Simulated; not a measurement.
Po, 84 electrons, occupied as [Hg] 6p4 (the NIST ground configuration).

Calculated with a radial shooting solver on a logarithmic mesh with Libxc functionals: Dirac Kohn-Sham, PBE, spin-unpolarised, spherical densities, finite nucleus; open shells are shared between the two j in proportion to 2j + 1; Fermi nuclear charge, rms radius 5.5628 fm.

Energy parts (eV):
total: -605191.39
kinetic: 710114.00
electron-nucleus: -1536246.78
Hartree: 232016.29
exchange-correlation: -11074.90

Orbitals (lengths in bohr, moments of r in powers of bohr):
orbital     occ.  eigenvalue (eV)      <r^2>      <r>
1s1/2          2        -93034.81  0.0003357  0.01554
2s1/2          2        -16776.85   0.005020  0.06468
2p1/2          2        -16134.75   0.003517  0.05291
2p3/2          4        -13678.66   0.004695  0.06208
3s1/2          2        -4071.109    0.03249   0.1681
3p1/2          2        -3778.671    0.02944   0.1587
3p3/2          4        -3226.868    0.03573   0.1754
3d3/2          4        -2746.172    0.02715   0.1521
3d5/2          6        -2629.634    0.02885   0.1571
4s1/2          2        -946.5646     0.1547   0.3700
4p1/2          2        -818.4452     0.1563   0.3704
4p3/2          4        -681.5562     0.1866   0.4052
4d3/2          4        -472.7820     0.1921   0.4079
4d5/2          6        -447.2349     0.2024   0.4189
4f5/2          6        -175.7395     0.2162   0.4261
4f7/2          8        -169.7621     0.2222   0.4321
5s1/2          2        -171.0590     0.7354   0.8104
5p1/2          2        -125.9166     0.8320   0.8596
5p3/2          4         -98.7988      1.010   0.9470
5d3/2          4         -35.0981      1.532    1.153
5d5/2          6         -31.6587      1.643    1.193
6s1/2          2         -16.7833      4.798    2.061
6p1/2    1.33333          -7.4068      7.444    2.543
6p3/2    2.66667          -4.9881      10.10    2.954

The highest occupied level is 6p3/2 at -4.988 eV. The electron density at the nucleus is 3.216e+06 e/bohr^3. For comparison, the ionisation energy in NIST's Atomic Spectra Database is 8.418 eV (measured). In exact Kohn-Sham theory the highest level is minus the ionisation energy, but local and semilocal functionals leave it too shallow, through self-interaction and a potential that decays too fast; potentials with the right tail come closer. The density falls to 0.001 e/bohr^3 at r = 4.74 bohr.

Beside tabulated values, note that spin-unpolarised runs miss the spin-polarisation part of the exchange energy of open shells.

Time and hardware: the calculation behind this took 0.22 s of wall time on one thread (processor not recorded).
